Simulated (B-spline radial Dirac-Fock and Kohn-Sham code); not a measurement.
## Run log: Rn⁴⁺

ΔSCF core binding energies without Breit or QED terms, calculated with an atomic code on a B-spline grid. Keys: rel is the Hamiltonian (dirac, or spin-free x2c and nr, where L3 and M5 stand for the whole 2p and 3d shells), method is hf or an exchange,correlation pair (spin-unpolarised, also for the hole states), nuc the nuclear model, radius_factor scales its radius, rmax is the box in bohr, h the logarithmic mesh step, order the B-spline order, points the quadrature points per cell, c_factor scales the speed of light, and damp, ndamp, maxit and tol steer the iteration. The run stops when the commutator error falls below 10·tol·max(1, Z/10), or the numerical noise floor, and the energy has settled to about 1e-8 Ha; the virial ratio is −V/T.

Input (task.json):

```json
{"items": [{"Z": 86, "q": 4, "cfg": [[1, 0, 2], [2, 0, 2], [2, 1, 6], [3, 0, 2], [3, 1, 6], [3, 2, 10], [4, 0, 2], [4, 1, 6], [4, 2, 10], [4, 3, 14], [5, 0, 2], [5, 1, 6], [5, 2, 10], [6, 0, 2], [6, 1, 2]], "A": 222, "rrms": 5.6915, "do": "settings", "holes": ["K", "L3", "M5"],
  "settings": [{"rel": "dirac", "method": "hf", "nuc": "fermi", "radius_factor": 1.0, "rmax": 45.0, "h": 0.3, "order": 8, "points": 10, "c_factor": 1.0, "maxit": 92, "damp": 0.5, "ndamp": 3, "tol": 1e-14}]}]}
```

Command: `python xray2_run.py task.json out`

Ground-state iterations:

```
iter   energy (Ha)        error
   1   -23594.86414327  2.59e+00
   2   -23598.01339942  1.62e-01
   3   -23598.20219322  5.44e-02
   4   -23598.22472627  2.04e-02
   5   -23598.22861870  4.34e-03
   6   -23598.22885642  7.97e-04
   7   -23598.22886092  3.17e-04
   8   -23598.22886204  4.59e-05
   9   -23598.22886207  2.22e-06
  10   -23598.22886207  1.93e-07
  11   -23598.22886207  1.75e-08
```

The ground state converged in 11 iterations, with total energy -23598.22886 Ha, virial ratio 1.84455 and highest orbital energy -48.03 eV. ΔSCF binding energies: K (1s) 99027.0 eV, L3 (2p3/2) 14710.4 eV, M5 (3d5/2) 2943.6 eV.

One setting is outside the advised range (tolerance below the noise), but here it does no visible harm: the result matches the run with default settings.
